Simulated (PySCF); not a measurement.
# Electric field gradients of trans-PdMe(PF3)2(CN) ([CH3][Pd]([C]#N)(<-[P](F)(F)F)<-[P](F)(F)F, C2H3F6NP2Pd)

Bonds: Pd1-C2 2.101 Å, Pd1-P6 2.228 Å, Pd1-C10 2.019 Å, Pd1-P12 2.223 Å, P6-F7 1.575 Å, P6-F8 1.573 Å, P6-F9 1.566 Å, C10-N11 1.164 Å, P12-F13 1.575 Å, P12-F14 1.566 Å, P12-F15 1.573 Å. C2 carries H3, H4, H5.

[PySCF integrals, density fitting: field gradients with picture change; PBE0/pcSseg-1 (x2c-TZVPall-2c with s functions decontracted on Pd, pcSseg-1 with s functions decontracted on P), 2c X2C, spin–orbit coupling included (SNSO), gas phase, finite nuclei, PBE0-D3(BJ)/def2-SVP geometry]

Quadrupole moments (barn): 105Pd 0.66, 14N 0.02044. Density functionals give field gradients at transition metals only roughly, most of all for d10 centres.

Q: Give Vzz, the asymmetry η and eQq/h.

A: 
```
nucleus  atoms  Vzz (au)     η  eQq/h (MHz)
  105Pd    Pd1    -1.892  0.13       -293.5
    14N    N11    -1.013  0.07        -4.86
```

Q: What do the heavy atoms' gradients become without picture change?

A: 
```tsv
atoms	with picture change	without
Pd1	-1.892	-2.152
```

Vzz in au. Without picture change the untransformed operator acts on decoupled orbitals, whose amplitude near the nucleus is too large.

Time and hardware: the PySCF run behind this (15 atoms in its input) needed 19 min on one thread of Arm Neoverse V2, with a peak memory of 2.5 GiB. The host was shared with other jobs.
